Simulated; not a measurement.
Q: Fr II, configuration [Hg] 6p5 7f1 (not the ground configuration). All-electron calculation, scalar-relativistic Kohn-Sham, PBEsol, spin-polarised, spherical densities, finite nucleus; open shells are filled with parallel spins first (spin-orbit coupling, left out, can overturn this in heavy ions); Fermi nuclear charge, rms radius 5.6951 fm. Program: a radial shooting solver on a logarithmic mesh with Libxc functionals. Some entries of the table are withheld. Estimate them.

| orbital | occ. | eigenvalue (hartree) | <r^2> (bohr^2) | <1/r> (bohr^-1) |
|---|---|---|---|---|
| 1s up | 1 | -3722.318 | 0.0003058 | 111.3 |
| 1s down | 1 | -3722.317 | 0.0003058 | 111.3 |
| 2s up | 1 | -681.4730 | 0.004602 | 26.20 |
| 2s down | 1 | -681.4726 | 0.004602 | 26.20 |
| 2p up | 3 | -576.5116 | 0.004006 | 22.50 |
| 2p down | 3 | -576.5108 | 0.004006 | 22.50 |
| 3s up | 1 | -168.4905 | 0.02951 | 9.694 |
| 3s down | 1 | -168.4898 | 0.02951 | 9.694 |
| 3p up | 3 | -138.8931 | 0.03104 | 8.637 |
| 3p down | 3 | -138.8923 | 0.03104 | 8.637 |
| 3d up | 5 | -110.9012 | 0.02576 | 8.064 |
| 3d down | 5 | -110.9005 | 0.02576 | 8.064 |
| 4s up | 1 | -41.13795 | 0.1385 | 4.207 |
| 4s down | 1 | -41.13686 | 0.1385 | 4.207 |
| 4p up | 3 | -31.44469 | 0.1598 | 3.747 |
| 4p down | 3 | -31.44354 | 0.1598 | 3.747 |
| 4d up | 5 | -20.91968 | 0.1765 | 3.380 |
| 4d down | 5 | -20.91841 | 0.1765 | 3.380 |
| 4f up | 7 | -9.49170 | 0.1863 | 3.019 |
| 4f down | 7 | -9.49031 | 0.1863 | 3.019 |
| 5s up | 1 | -8.65491 | 0.6286 | 1.842 |
| 5s down | 1 | -8.65190 | 0.6286 | 1.842 |
| 5p up | 3 | -5.78710 | 0.8068 | (1) |
| 5p down | 3 | -5.78398 | 0.8062 | (2) |
| 5d up | 5 | -2.62927 | 1.219 | 1.273 |
| 5d down | 5 | -2.62354 | 1.214 | 1.275 |
| 6s up | 1 | -1.54425 | 3.372 | 0.7476 |
| 6s down | 1 | -1.52064 | 3.359 | 0.7504 |
| 6p up | 3 | -0.92053 | (3) | 0.5941 |
| 6p down | 2 | -0.89398 | (4) | 0.5936 |
| 7f up | 1 | -0.06286 | 308.2 | 0.09051 |

A: 
(1) 5p up <1/r> (bohr^-1): 1.590
(2) 5p down <1/r> (bohr^-1): 1.590
(3) 6p up <r^2> (bohr^2): 5.167
(4) 6p down <r^2> (bohr^2): 5.198

Run time: the calculation behind this took 0.36 s of wall time on one thread (processor not recorded).
